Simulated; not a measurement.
Results of a calculation; reference values are marked as such.
Isoelectronic series with 6 electrons, each ion in its NIST ground configuration. Code: a radial shooting solver on a logarithmic mesh with Libxc functionals. Model: non-relativistic Kohn-Sham, PBE, spin-polarised, spherical densities, point nucleus; open shells are filled with parallel spins first (spin-orbit coupling, left out, can overturn this in heavy ions). Total energies (hartree) and orbital eigenvalues (hartree) (* marks an orbital that is empty in some or all of the ions):

| ion | configuration | E (hartree) | 2p down* | 2p up | 2s down | 2s up |
|---|---|---|---|---|---|---|
| C | [He] 2s2 2p2 | -37.79369 | -0.13271 | -0.22412 | -0.43625 | -0.53763 |
| Si8+ | [He] 2s2 2p2 | -251.50366 | -11.63168 | -12.05329 | -12.93233 | -13.30487 |
| Ti16+ | [He] 2s2 2p2 | -657.29997 | -39.20502 | -39.95376 | -41.49805 | -42.13112 |
| Zn24+ | [He] 2s2 2p2 | -1255.10847 | -82.78768 | -83.86335 | -86.07106 | -86.96341 |
| Sr32+ | [He] 2s2 2p2 | -2044.92107 | -142.3734 | -143.7759 | -146.6463 | -147.7975 |
| Pd40+ | [He] 2s2 2p2 | -3026.73555 | -217.9606 | -219.6899 | -223.2226 | -224.6324 |
| Xe48+ | [He] 2s2 2p2 | -4200.55105 | -309.5486 | -311.6046 | -315.7993 | -317.4677 |
| Yb64+ | [He] 2s2 2p2 | -7124.1837 | -540.7257 | -543.4351 | -548.9537 | -551.1389 |
| Pt72+ | [He] 2s2 2p2 | -8874.0005 | -680.3147 | -683.3506 | -689.5311 | -691.9747 |
| Rn80+ | [He] 2s2 2p2 | -10815.8175 | -835.9038 | -839.2664 | -846.1087 | -848.8105 |
| Pu88+ | [He] 2s2 2p2 | -12949.6346 | -1007.493 | -1011.182 | -1018.686 | -1021.646 |
| No96+ | [He] 2s2 2p2 | -15275.4519 | -1195.082 | -1199.098 | -1207.264 | -1210.482 |
| Ds104+ | [He] 2s2 2p2 | -17793.2692 | -1398.672 | -1403.014 | -1411.842 | -1415.318 |

Estimate the row of Sm56+ ([He] 2s2 2p2).

Answer. E (hartree) -5566.3672; 2p down* -417.1370; 2p up -419.5197; 2s down -424.3764; 2s up -426.3032.

Cost: 14 timed runs behind this took 0.09 to 0.1 s of wall time each (median 0.09 s), on one thread (processor not recorded).
